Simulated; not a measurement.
A set of 12 reactions (carbene extrusion), with CCSD(T)/CBS values in kJ/mol:

| reaction | ΔE |
| --- | --- |
| `OC(Cl)C[SiH3]` → `[CH2]` (triplet) + `OC([SiH3])Cl` | 466.4 |
| `CCC1=CCCCC1` → `CC1=CCCCC1` + `[CH2]` (triplet) | 433.7 |
| `OCC1C[SiH2]1` → `[CH2]` (triplet) + `OC1C[SiH2]1` | 457.9 |
| `NC#CC[SiH3]` → `[CH2]` (triplet) + `NC#C[SiH3]` | 402.2 |
| `O[SiH2]C[SiH2]F` → `[CH2]` (triplet) + `O[SiH2][SiH2]F` | 511.8 |
| `[CH3][AlH][SiH](O)F` → `[CH2]` (triplet) + `O[SiH](F)[AlH2]` | 477.2 |
| `C#CN(C)[SiH3]` → `C#CN[SiH3]` + `[CH2]` (triplet) | 405.4 |
| `BC[CH2][GaH2]` → `B[CH2][GaH2]` + `[CH2]` (triplet) | 388.0 |
| `S[SiH2][CH2][GaH2]` → `[CH2]` (triplet) + `S[SiH2][GaH2]` | 471.7 |
| `C[CH](F)[InH][F]` → `[CH2]` (triplet) + `F[CH2][InH][F]` | 449.6 |
| `BC(C)C=O` → `BCC=O` + `[CH2]` (triplet) | 429.1 |
| `C[Si]1([SiH3])CC1` → `[SiH3][SiH]1CC1` + `[CH2]` (triplet) | 476.6 |

Calculated with an electronic-structure code (gas phase, PBE0-D4/def2-TZVP geometries, no zero-point term in ΔE). CCSD(T)/CBS adds triple-zeta CCSD(T) − MP2 to the extrapolated MP2 energy (def2 sets, frozen cores). This one scheme is used for every species. Functionals use def2-TZVPP. Triplets are unrestricted, without spin–orbit coupling. Elements past krypton have def2 core potentials. For Ga, In outer-core shells are correlated without core-valence functions, which leaves a few kJ/mol of doubt a bond. Scalar relativity is left out up to krypton. Each species was taken in one conformer, which may not be the lowest.

Q: Give the mean, mean absolute and largest difference (level minus CCSD(T)/CBS, kJ/mol) for: PBE-D4, PBE0-D4, ωB97X-V, ωB97M-V, B2PLYP, PBE, r2SCAN, MP2/def2-TZVPP, SCS-MP2/def2-TZVPP, CCSD(T)/def2-TZVPP, HF/def2-QZVPP, MP2/def2-QZVPP, MP2/CBS(def2), CCSD/CBS(def2). (Best estimate.)

A: Computed: 
```tsv
level	mean	mean absolute	largest
PBE-D4	4.5	7.5	17.1
PBE0-D4	-3.5	4.9	-14.5
ωB97X-V	9.1	9.1	13.2
ωB97M-V	2.8	2.9	7.5
B2PLYP	-12.1	12.1	-15.1
PBE	-2.8	5.9	-17.3
r2SCAN	-24.8	24.8	-31.9
MP2/def2-TZVPP	4.1	4.2	9.4
SCS-MP2/def2-TZVPP	1.9	2.4	5.7
CCSD(T)/def2-TZVPP	-11.5	11.5	-13.2
HF/def2-QZVPP	-154.1	154.1	-181.4
MP2/def2-QZVPP	10.7	10.7	16.3
MP2/CBS(def2)	15.6	15.6	21.5
CCSD/CBS(def2)	-12.1	12.1	-16.7
```

The largest T1 diagnostic in the set is 0.015, for `F[CH2][InH][F]` (customary mark 0.02).

CCSD(T)/CBS is a level of theory with its own doubt, and the functionals carry their triple-zeta basis error, so these figures describe this set and don't rank the functionals.

Wall-clock times of runs on species here (3 to 22 atoms): PBE-D4/def2-TZVPP single point (25 runs), 0.5 to 9.5 s each on 2 to 4 threads, plus one NVIDIA H100 GPU for 2 of the runs; B97M-V/def2-TZVPP single point (21 runs), 1.1 to 13 s each on 2 to 4 threads, plus one NVIDIA H100 GPU for one of the runs; MP2/def2-QZVPP single point (23 runs), 7.5 to 36 s each on 2 to 4 threads, plus one NVIDIA H100 GPU for 2 of the runs; PBE0-D4/def2-TZVP vibrational analysis (20 runs), 1.9 s to 3.6 min each on 2 to 4 threads. They ran on various AMD EPYC, Arm Neoverse and Intel Xeon processors. The hosts and some GPUs were shared, and the program was a development build.
